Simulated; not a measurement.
C2H3AlN, SMILES `[CH3][Al-][C]#N` (charge -1, multiplicity 3).

Cartesian coordinates (Å):
SMILES: [CH3][Al-][C]#N
```xyz
7

C     -1.1956    -0.0571    -0.0990
Al     0.3888    -0.0340     1.1380
C      2.1419     0.0620     0.2377
N      3.1909     0.1185    -0.2647
H     -2.1285    -0.1125     0.4706
H     -1.1625    -0.9225    -0.7694
H     -1.2329     0.8494    -0.7123
```
Charge -1, spin multiplicity 3.

Q: Give the natural occupations of the active orbitals, the CASSCF energy and the corrected energy for the program with frozen-core SC-NEVPT2@CASSCF(6e,6o)/aug-cc-pVTZ // PBE0-D3(BJ)/def2-TZVPD.

A: 
The natural occupations comes out as 1.94, 1.94, 1.00, 1.00, 0.06, 0.06, the CASSCF energy comes out as -373.9848 Ha and the corrected energy comes out as -374.4799 Ha.
